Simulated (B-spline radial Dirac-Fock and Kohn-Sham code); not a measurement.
# Lv: M4-N45N45 lines in intermediate coupling

System: neutral livermorium in the configuration [Rn] 5f14 6d10 7s2 7p4 (predicted ground configuration).

Calculated with a radial atomic solver, using relaxed Dirac-Fock hole states (ΔSCF) with Breit and QED corrections and a finite nucleus. The two-hole levels come from diagonalising the Coulomb interaction among the jj configurations; intensities are independent-particle Coulomb rates. Kinetic energies are from the vacuum level. Electron correlation is not included. Open outer shells are spectators and are not coupled to the holes.

```
kinetic energy (eV)  J  leading jj holes (weight)  leading LS term (weight)  intensity (%)
             3456.4  0                N4N4 (1.00)                ³P0 (0.56)            8.6
             3472.8  2                N4N4 (1.00)                ³F2 (0.65)           26.2
             3611.4  4                N4N5 (1.00)                ¹G4 (0.83)           28.2
             3612.3  1                N4N5 (1.00)                ³P1 (1.00)            8.8
             3615.1  2                N4N5 (1.00)                ³P2 (0.51)           13.3
             3621.7  3                N4N5 (1.00)                ³F3 (1.00)           14.2
             3745.3  0                N5N5 (1.00)                ¹S0 (0.56)            0.1
             3759.4  2                N5N5 (1.00)                ¹D2 (0.48)            0.4
             3765.1  4                N5N5 (1.00)                ³F4 (0.83)            0.2
```

The strongest line, by its leading LS label ¹G4, lies at 3611.4 eV. The mean weight of the leading component is 1.00 in jj and 0.71 in LS coupling, so jj labels describe these levels better.
